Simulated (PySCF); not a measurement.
Isomers of C4H6F2O2. Theory: PySCF, PBE0-D3(BJ)/def2-SVP geometry optimisation, gas phase. One conformer each; no zero-point energy, no entropy. No frequencies were run at this level. Point groups hold within 0.08 Å.

**Question.** Order them by energy at this level, lowest first, and give relative energies in kJ/mol.
A. `[F:1][C@@H:2]1[CH2:3][C@H:4]([F:5])[O:6][CH2:7][O:8]1` with F1–C2–C3–C4 -76°, C2–C3–C4–F5 76°, C3–C4–O6–C7 53°, C4–O6–C7–O8 -60°
B. `[CH3:1][C@@:2]1([O:3][CH:4]([F:5])[F:6])[CH2:7][O:8]1` with C1–C2–O3–C4 -82°, C2–O3–C4–F5 -161°

**Answer.** A (0.0), B (75.7).

As drawn, the higher has a three-membered ring and two fluorines on one carbon, which the lower lacks.

```csv
SMILES,E (Eh),E rel (kJ/mol),dipole (D),point group,"A, B, C (MHz)"
F[C@@H]1C[C@H](F)OCO1,-505.26541,0.0,1.98,Cs,"2921, 2241, 1755"
C[C@@]1(OC(F)F)CO1,-505.23657,75.7,2.54,C1,"3791, 1490, 1227"
```

**Question.** How do the relative energies change in single points at CAM-B3LYP/def2-SVPD (no added dispersion term) on the same geometries?

**Answer.** 
```csv
SMILES,PBE0-D3(BJ)/def2-SVP (kJ/mol),CAM-B3LYP/def2-SVPD (kJ/mol),shift
F[C@@H]1C[C@H](F)OCO1,0.0,0.0,0.0
C[C@@]1(OC(F)F)CO1,75.7,89.4,+13.7
```

Each column counts from its own lowest isomer. The order is unchanged; the largest shift is 13.7 kJ/mol.

**Question.** As an exercise, what shares would exp(−E/RT) give at 2000 K from these electronic energies alone (no entropy, no degeneracies)?

**Answer.** RT = 16.629 kJ/mol: F[C@@H]1C[C@H](F)OCO1 99.0 %, C[C@@]1(OC(F)F)CO1 1.0 %.

Wall-clock times with 14 atoms in the input: TDDFT CAM-B3LYP/def2-SVPD (2 runs), 43 to 49 s each; PBE0-D3(BJ)/def2-SVP geometry optimisation (2 runs), 47 to 77 s each. They ran on one thread of Arm Neoverse V2 (where recorded). The times give a sense of scale, and aren't a controlled comparison. Some hosts were shared, so the times are rough.
